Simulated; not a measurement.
Species: H. Configuration: 1s1. Calculated with a radial shooting solver on a logarithmic mesh with Libxc functionals: scalar-relativistic Kohn-Sham, LDA (Slater exchange, Perdew-Wang correlation), spin-polarised, spherical densities, point nucleus; open shells are filled with parallel spins first.

Normalised radial functions P(r) = r R(r), r in bohr:

| r | 1s up |
|---|---|
| 0.06348 | 0.1161 |
| 0.07391 | 0.1338 |
| 0.08604 | 0.1538 |
| 0.1002 | 0.1766 |
| 0.1166 | 0.2022 |
| 0.1357 | 0.2309 |
| 0.1593 | 0.2646 |
| 0.1855 | 0.3000 |
| 0.2159 | 0.3386 |
| 0.2513 | 0.3804 |
| 0.2926 | 0.4247 |
| 0.3406 | 0.4710 |
| 0.3965 | 0.5182 |
| 0.4653 | 0.5674 |
| 0.5417 | 0.6116 |
| 0.6307 | 0.6512 |
| 0.7342 | 0.6836 |
| 0.8547 | 0.7059 |
| 0.995 | 0.7153 |
| 1.158 | 0.7094 |
| 1.359 | 0.6845 |
| 1.583 | 0.6426 |
| 1.842 | 0.5837 |
| 2.145 | 0.5104 |
| 2.497 | 0.4271 |
| 2.907 | 0.3398 |
| 3.384 | 0.2551 |
| 3.971 | 0.1754 |
| 4.623 | 0.1136 |
| 5.382 | 0.0673 |
| 6.265 | 0.0361 |

1s up: eigenvalue -7.320 eV, 0 radial nodes, <r> = 1.58 bohr, 90 % of the charge inside 2.84 bohr.

Run time: the calculation behind this took 0.04 s of wall time on one thread (processor not recorded).
